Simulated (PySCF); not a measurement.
Isomers of C4H8Cl2OSi.

All values: PBE0/pcSseg-1 (PySCF) at GFN2-xTB geometries, gas phase, one conformer each.

(1) Rank by dipole moment, lowest first.
A. `[CH2:1]=[CH:2][CH2:3][O:4][Si@H:5]([Cl:6])[CH2:7][Cl:8]` with C1–C2–C3–O4 139°, C2–C3–O4–Si5 -153°, C3–O4–Si5–Cl6 175°, O4–Si5–C7–Cl8 -69°
B. `[CH2:1]=[CH:2][O:3][Si@@H:4]([Cl:5])[CH2:6][CH2:7][Cl:8]` with C1–C2–O3–Si4 2°, C2–O3–Si4–Cl5 61°, O3–Si4–C6–C7 -172°, Si4–C6–C7–Cl8 -179°
C. `[O:1]=[C:2]([CH2:3][CH2:4][Cl:5])[SiH2:6][CH2:7][Cl:8]` with O1–C2–C3–C4 -2°, C2–C3–C4–Cl5 -179°, O1–C2–Si6–C7 -158°, C2–Si6–C7–Cl8 59°

(2) Rank by HOMO energy, lowest first.
A. `[O:1]=[C:2]([CH2:3][CH2:4][Cl:5])[SiH2:6][CH2:7][Cl:8]` with O1–C2–C3–C4 -2°, C2–C3–C4–Cl5 -179°, O1–C2–Si6–C7 -158°, C2–Si6–C7–Cl8 59°
B. `[CH2:1]=[CH:2][O:3][Si@@H:4]([Cl:5])[CH2:6][CH2:7][Cl:8]` with C1–C2–O3–Si4 2°, C2–O3–Si4–Cl5 61°, O3–Si4–C6–C7 -172°, Si4–C6–C7–Cl8 -179°
C. `[CH2:1]=[CH:2][CH2:3][O:4][Si@H:5]([Cl:6])[CH2:7][Cl:8]` with C1–C2–C3–O4 139°, C2–C3–O4–Si5 -153°, C3–O4–Si5–Cl6 175°, O4–Si5–C7–Cl8 -69°

Results:

(1) A (0.80 D), B (2.26 D), C (3.23 D).

(2) C (-7.81 eV), B (-7.44 eV), A (-7.22 eV).

All values together:

| SMILES | μ (D) | HOMO (eV) | LUMO (eV) | lowest IAO charge (e) | highest IAO charge (e) | lowest Hirshfeld charge (e) | highest Hirshfeld charge (e) |
| --- | --- | --- | --- | --- | --- | --- | --- |
| C=CCO[Si@H](Cl)CCl | 0.80 | -7.81 | 0.00 | -0.646 (O) | +1.168 (Si) | -0.224 (O) | +0.404 (Si) |
| C=CO[SiH](CCl)CCl | 2.20 | -7.37 | -0.02 | -0.578 (O) | +1.145 (Si) | -0.192 (O) | +0.413 (Si) |
| O=C(CCCl)[SiH2]CCl | 3.23 | -7.22 | -1.46 | -0.532 (C) | +0.701 (Si) | -0.208 (O) | +0.331 (Si) |
| C=CO[Si@@H](Cl)CCCl | 2.26 | -7.44 | 0.07 | -0.584 (O) | +1.137 (Si) | -0.193 (O) | +0.427 (Si) |

Conformers: `[CH2:1]=[CH:2][CH2:3][O:4][Si@H:5]([Cl:6])[CH2:7][Cl:8]` with C1–C2–C3–O4 139°, C2–C3–O4–Si5 -153°, C3–O4–Si5–Cl6 175°, O4–Si5–C7–Cl8 -69°; `[CH2:1]=[CH:2][O:3][SiH:4]([CH2:5][Cl:6])[CH2:7][Cl:8]` with C1–C2–O3–Si4 -4°, C2–O3–Si4–C5 178°, O3–Si4–C5–Cl6 61°, O3–Si4–C7–Cl8 179°; `[O:1]=[C:2]([CH2:3][CH2:4][Cl:5])[SiH2:6][CH2:7][Cl:8]` with O1–C2–C3–C4 -2°, C2–C3–C4–Cl5 -179°, O1–C2–Si6–C7 -158°, C2–Si6–C7–Cl8 59°; `[CH2:1]=[CH:2][O:3][Si@@H:4]([Cl:5])[CH2:6][CH2:7][Cl:8]` with C1–C2–O3–Si4 2°, C2–O3–Si4–Cl5 61°, O3–Si4–C6–C7 -172°, Si4–C6–C7–Cl8 -179°.

Timing: 4 timed runs behind this (PBE0/pcSseg-1 NMR shielding; inputs of 16 atoms) took 54 to 77 s of wall time each, on one thread of Arm Neoverse N1 or Arm Neoverse V1. The hosts were shared with other jobs, which can slow a run.
